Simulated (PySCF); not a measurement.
C3H5ClOSi, SMILES Cl[Si@@H]1C=COC1. Heavy atoms are numbered as in [Cl:1][Si@@H:2]1[CH:3]=[CH:4][O:5][CH2:6]1. Hydrogens are named by the atom that carries them.

Geometry optimised at B3LYP-D3(BJ)/def2-SVP. The structure was generated by enumeration; whether it is a known compound was not checked. The values are those of a single conformer.

Level of theory: PBE0/def2-TZVP run with PySCF.

ESP charges are fitted to the potential on shells at 1.4 to 2.0 van der Waals radii. Atomic charges (e), one atom of each kind:

```csv
atom,IAO,ESP fit,Mulliken,meta-Löwdin
Cl1,-0.34,-0.20,-0.27,-0.32
Si2 (SiH),0.93,0.44,0.41,0.78
C3 (CH),-0.58,-0.47,-0.33,-0.49
C4 (CH),0.11,0.13,0.05,0.14
O5,-0.32,-0.22,-0.21,-0.31
C6 (CH2),-0.36,-0.19,-0.18,-0.26
H on Si2,-0.12,-0.07,-0.01,-0.09
H on C3,0.17,0.19,0.14,0.14
H on C4,0.17,0.13,0.14,0.14
H on C6,0.17,0.13,0.14,0.14
```

Computed Mayer and Wiberg (Löwdin basis) orders of the bonds:
```
bond     Mayer  Wiberg
-------  -----  ------
Cl1–Si2   1.12    1.75
Si2–C3    1.06    1.17
C3–C4     1.75    1.97
C4–O5     1.17    1.68
Si2–C6    0.98    1.06
O5–C6     0.92    1.35
```
